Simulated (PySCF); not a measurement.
Several orderings of computed values.

Species are written as SMILES; each is one conformer at its optimised geometry, gas phase (atoms past krypton carry core potentials, spin–orbit coupling is left out); the electronic structure was computed with PySCF and density fitting.

The conformers computed, where there is a choice (atom-mapped SMILES and torsion angles):
- `[CH3:1][C:2]([CH3:3])([CH3:4])[CH:5]([F:6])[F:7]`: C1–C2–C5–F6 60°
- `[CH2:1]=[CH:2][CH2:3][C:4]#[C:5]/[C:6]([C:7]#[N:8])=[CH:9]\[C:10]#[N:11]`: C1–C2–C3–C4 123°

The conformers of `FC[Si@@H]1CCCO1` aren't listed.

(1) Rank by vertical ionisation energy, lowest first (ΔSCF CAM-B3LYP/def2-SVPD at PBE0-D3(BJ)/def2-SVP geometries).
A. `FC[Si@@H]1CCCO1`
B. `CC(=O)[SiH3]`
C. `N#Cc1cc[n+]([O-])cc1`
D. `CC(C)(C)C(F)F`

(2) Rank by HOMO energy, lowest first (CAM-B3LYP/def2-SVPD at PBE0-D3(BJ)/def2-SVP geometries).
A. `C=CCC#C/C(C#N)=C\C#N`
B. `[H][In]([H])([H])<-[N](C)(C)C`
C. `Cc1cccc(C#N)c1C#N`
D. `C#Cc1cn2ccccc2n1`
E. `FC[Si@@H]1CCCO1`

(3) Rank by HOMO–LUMO gap, highest first (CAM-B3LYP/def2-SVPD at PBE0-D3(BJ)/def2-SVP geometries).
A. `FC[Si@@H]1CCCO1`
B. `CC1=C(C#N)C(C#N)=CC=C1`
C. `CC(C)(C)C(F)F`
D. `C=CCC#C/C(C#N)=C\C#N`
E. `CC(=O)[SiH3]`
F. `[H][In]([H])([H])<-[N](C)(C)C`
G. `C#Cc1cn2ccccc2n1`

(4) Rank by lowest singlet excitation, lowest first (TDDFT CAM-B3LYP/def2-SVPD at PBE0-D3(BJ)/def2-SVP geometries).
A. `N#CC1=C2C=CC=CN2C=C1`
B. `Cc1cccc(C#N)c1C#N`
C. `N#Cc1cc[n+]([O-])cc1`
D. `C#Cc1cn2ccccc2n1`
E. `FC(F)C(C)(C)C`
F. `CC(=O)[SiH3]`
G. `C1[Si@H](OCC1)CF`
H. `[H][In]([H])([H])<-[N](C)(C)C`

(5) Rank by electronic spatial extent ⟨r²⟩ about the centre of nuclear charge, highest first (CAM-B3LYP/def2-SVPD at PBE0-D3(BJ)/def2-SVP geometries).
A. `O=C(C)[SiH3]`
B. `C#CC1=CN2C=CC=CC2=N1`
C. `N#CC1=CC=[N+]([O-])C=C1`
D. `C=CCC#C/C(C#N)=C\C#N`
E. `CC1=C(C#N)C(C#N)=CC=C1`
F. `CC(C)(C)C(F)F`
G. `n12ccc(C#N)c1cccc2`

(6) Rank by dipole moment, lowest first (CAM-B3LYP/def2-SVPD at PBE0-D3(BJ)/def2-SVP geometries).
A. `CC(=O)[SiH3]`
B. `[H][In]([H])([H])<-[N](C)(C)C`
C. `CC1=C(C#N)C(C#N)=CC=C1`
D. `CC(C)(C)C(F)F`
E. `c12n(ccc1C#N)cccc2`
F. `N#Cc1cc[n+]([O-])cc1`

(7) Give the two extremes of that set in atomic units.

Results:

(1) C (8.90 eV), B (9.31 eV), A (10.03 eV), D (11.43 eV).

(2) C (-9.38 eV), E (-9.26 eV), A (-9.13 eV), B (-8.66 eV), D (-7.51 eV).

(3) C (11.81 eV), A (10.40 eV), F (9.36 eV), E (8.32 eV), B (7.93 eV), G (7.13 eV), D (6.90 eV).

(4) F (3.58 eV), A (4.01 eV), C (4.17 eV), D (4.36 eV), B (4.84 eV), H (6.24 eV), G (6.97 eV), E (8.97 eV).

(5) D (2403 bohr²), B (1755 bohr²), E (1632 bohr²), G (1580 bohr²), C (1214 bohr²), F (758 bohr²), A (443 bohr²).

(6) F (0.69 D), D (2.22 D), A (2.72 D), B (4.29 D), E (6.56 D), C (7.43 D).

(7) `N#Cc1cc[n+]([O-])cc1`: 0.27 au; `Cc1cccc(C#N)c1C#N`: 2.92 au.

Timing: 9 timed runs behind this (TDDFT CAM-B3LYP/def2-SVPD; inputs of 10 to 17 atoms) took 79 s to 6.3 min of wall time each (median 3.5 min), on one thread of various AMD EPYC, Arm Neoverse and Intel Xeon processors (where recorded). Some hosts were shared with other jobs.
